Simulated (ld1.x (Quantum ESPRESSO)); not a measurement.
**Pseudopotential generation for Re (Z = 75): ultrasoft, PBE, fully relativistic.**

ld1.x (Quantum ESPRESSO) 7.5 was run on this input:

```
&input
   title='Re', zed=75., rel=2, dft='PBE', iswitch=3,
   config='[Xe] 4f14 5d6 6s1 6p0', rel_dist='average',
   nld=5, rlderiv=2.15, eminld=-8.0, emaxld=5.0, deld=0.04
 /
 &inputp
   pseudotype=3, tm=.true., lloc=-1, rcloc=1.45,
   nlcc=.true., rcore=1.55,
   which_augfun='PSQ', rmatch_augfun=1.75,
   file_pseudopw='Re.UPF', file_wfcaegen='ae.wfc', file_wfcncgen='nc.wfc', file_beta='beta', file_chi='chi', file_wfcusgen='us.wfc'
 /
6
5S  1  0   2.00   0.00  1.55  1.70  0.0
6S  2  0   1.00   0.00  1.55  1.70  0.0
5P  2  1   6.00   0.00  1.60  1.85  0.0
6P  3  1   0.00   0.00  1.60  1.85  0.0
5D  3  2   6.00   0.00  1.65  1.95  0.0
5D  3  2   0.00   2.60  1.65  1.95  0.0
 &test
   configts(1)='5s2 5p6 5d6 6s1 6p0'
 /
```

Command:

```bash
ld1.x < Re.in > Re.out
```

The program printed (shortened: banner, matrices, multipoles, cross overlaps and the repeated all-electron block are left out):

```
[... start of the log left out ...]
      Integrated core pseudo-charge :   0.97

     Fully relativistic calculation: |psi|^2

     Wfc 5S LC norm =  0.99954540 SC norm =  0.00045443 missing  0.00000017

     Wfc 6S LC norm =  0.99995260 SC norm =  0.00004425 missing  0.00000316

     Wfc 5P LC norm =  0.99962428 SC norm =  0.00037552 missing  0.00000020

     Wfc 5P LC norm =  0.99968131 SC norm =  0.00031752 missing  0.00000117

     Wfc 6P LC norm =  0.99997951 SC norm =  0.00001936 missing  0.00000114

     Wfc 6P LC norm =  0.99998471 SC norm =  0.00001244 missing  0.00000285

     Wfc 5D LC norm =  0.99986284 SC norm =  0.00013707 missing  0.00000009

     Wfc 5D LC norm =  0.99987551 SC norm =  0.00011619 missing  0.00000829
      Wfc-us  5S rcutus= 1.703  Estimated cut-off energy=    19.21 Ry
      Wfc-us  6S rcutus= 1.703  Estimated cut-off energy=    38.69 Ry
      Wfc-us  5P rcutus= 1.836  Estimated cut-off energy=    25.53 Ry
      Wfc-us  5P rcutus= 1.836  Estimated cut-off energy=    25.07 Ry
      Wfc-us  6P rcutus= 1.836  Estimated cut-off energy=    47.20 Ry
      Wfc-us  6P rcutus= 1.836  Estimated cut-off energy=    45.05 Ry
      Wfc-us  5D rcutus= 1.930  Estimated cut-off energy=    30.70 Ry
      Wfc-us  5D rcutus= 1.930  Estimated cut-off energy=    30.57 Ry
      Wfc-us  5D rcutus= 1.930  Estimated cut-off energy=    51.41 Ry
      Wfc-us  5D rcutus= 1.930  Estimated cut-off energy=    49.90 Ry

 %%%%%%%%%%%%%%%%%%%%%%%%%%%%%%%%%%%%%%%%%%%%%%%%%%%%%%%%%%%%%%%%%%%%%%%%%%%%%%
     Error in routine find_q (1):
     problem finding q
 %%%%%%%%%%%%%%%%%%%%%%%%%%%%%%%%%%%%%%%%%%%%%%%%%%%%%%%%%%%%%%%%%%%%%%%%%%%%%%

     stopping ...
```

The run stopped because no Bessel wave vectors were found that match the logarithmic derivative at the chosen radius.

The run took about 0.25 s on one core of a shared server CPU.
